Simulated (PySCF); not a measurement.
The same groups moved round the core (propene cyano+silyl). Isolated molecules, 0 K electronic values unless said otherwise. One relaxed conformer stands for each flexible species; it need not be the lowest. Strings in code marks are SMILES.

The four lowest singlet excitations (Tamm–Dancoff). These are M06-2X/def2-TZVP // B3LYP-D3(BJ)/def2-TZVP (PySCF 2.14.0) values and carry that method's errors. Excitations are Tamm–Dancoff values on a coarser integration grid. The basis has no diffuse functions, so Rydberg states are missing or too high.

```csv
state,energy (eV),wavelength (nm),oscillator strength
S1,6.27,198,0.737
S2,6.35,195,0.003
S3,6.98,178,0.003
S4,7.42,167,0.029
```

Q: Name which member gives these states.
A) `N#C/C=C/C[SiH3]`
B) `C/C([SiH3])=C/C#N`
C) `C/C([SiH3])=C\C#N`
D) `N#CC/C=C\[SiH3]`

A: A, `N#C/C=C/C[SiH3]`
